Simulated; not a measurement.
Species: sum formula BNH2Cl2, net charge 0, singlet state. SMILES: ClB(N)Cl

Atoms: N1, B2, Cl3, Cl4, H5, H6. Bonds: N1-B2, N1-H5, N1-H6, B2-Cl3, B2-Cl4.

Optimised bond lengths (Å) and angles (degrees) at several levels: HF/def2-TZVP with the program; SVWN5/def2-TZVP with the program; PBE/def2-TZVP with the program; r2SCAN/def2-TZVP with the program; B3LYP-D3(BJ)/def2-TZVP with the program; wB97X-V/def2-TZVP with the program; MP2/def2-TZVP with the program.

```json
[
 {"coordinate": "N1-B2", "HF/def2-TZVP": "1.378", "SVWN5/def2-TZVP": "1.382", "PBE/def2-TZVP": "1.394", "r2SCAN/def2-TZVP": "1.387", "B3LYP-D3(BJ)/def2-TZVP": "1.385", "wB97X-V/def2-TZVP": "1.388", "MP2/def2-TZVP": "1.388"},
 {"coordinate": "N1-H5", "HF/def2-TZVP": "0.992", "SVWN5/def2-TZVP": "1.017", "PBE/def2-TZVP": "1.014", "r2SCAN/def2-TZVP": "1.006", "B3LYP-D3(BJ)/def2-TZVP": "1.006", "wB97X-V/def2-TZVP": "1.007", "MP2/def2-TZVP": "1.007"},
 {"coordinate": "B2-Cl3", "HF/def2-TZVP": "1.771", "SVWN5/def2-TZVP": "1.752", "PBE/def2-TZVP": "1.772", "r2SCAN/def2-TZVP": "1.765", "B3LYP-D3(BJ)/def2-TZVP": "1.770", "wB97X-V/def2-TZVP": "1.765", "MP2/def2-TZVP": "1.761"},
 {"coordinate": "B2-N1-H5", "HF/def2-TZVP": "122.4", "SVWN5/def2-TZVP": "122.2", "PBE/def2-TZVP": "122.4", "r2SCAN/def2-TZVP": "122.4", "B3LYP-D3(BJ)/def2-TZVP": "122.4", "wB97X-V/def2-TZVP": "122.3", "MP2/def2-TZVP": "122.2"},
 {"coordinate": "H5-N1-H6", "HF/def2-TZVP": "115.3", "SVWN5/def2-TZVP": "115.6", "PBE/def2-TZVP": "115.2", "r2SCAN/def2-TZVP": "115.2", "B3LYP-D3(BJ)/def2-TZVP": "115.2", "wB97X-V/def2-TZVP": "115.4", "MP2/def2-TZVP": "115.6"},
 {"coordinate": "N1-B2-Cl3", "HF/def2-TZVP": "120.4", "SVWN5/def2-TZVP": "120.2", "PBE/def2-TZVP": "120.2", "r2SCAN/def2-TZVP": "120.2", "B3LYP-D3(BJ)/def2-TZVP": "120.3", "wB97X-V/def2-TZVP": "120.3", "MP2/def2-TZVP": "120.2"},
 {"coordinate": "Cl3-B2-Cl4", "HF/def2-TZVP": "119.2", "SVWN5/def2-TZVP": "119.6", "PBE/def2-TZVP": "119.6", "r2SCAN/def2-TZVP": "119.6", "B3LYP-D3(BJ)/def2-TZVP": "119.5", "wB97X-V/def2-TZVP": "119.4", "MP2/def2-TZVP": "119.6"}
]
```
